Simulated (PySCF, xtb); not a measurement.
B(H)2(Cl)(HNMe2) (C2H9BClN), SMILES BCl.N(C)C (of its parts, which are bonded in the computed structure), neutral, multiplicity 1.

Harmonic wavenumbers (cm⁻¹) from GFN2-xTB run with xtb at its own minimum, in rising order: 114, 199, 226, 258, 330, 396, 446, 605, 639, 839, 939, 961, 1011, 1025, 1057, 1086, 1176, 1211, 1226, 1239, 1344, 1402, 1413, 1455, 1467, 1470, 1485, 2500, 2504, 2992, 2994, 3033, 3036, 3051, 3052, 3320.

What does PySCF 2.14.0 with PBE-D3(BJ)/def2-SVP give at its own minimum? (The exact figures need the calculation; the answer reports its results.)

124, 202, 233, 264, 337, 390, 473, 637, 678, 810, 903, 912, 1001, 1021, 1029, 1130, 1145, 1150, 1209, 1247, 1356, 1370, 1390, 1413, 1420, 1421, 1441, 2417, 2485, 2985, 2989, 3092, 3092, 3114, 3114, 3396. Paired by order, the mean absolute difference is 31 cm⁻¹ and the zero-point energies are 73.6 and 73.5 kcal/mol.
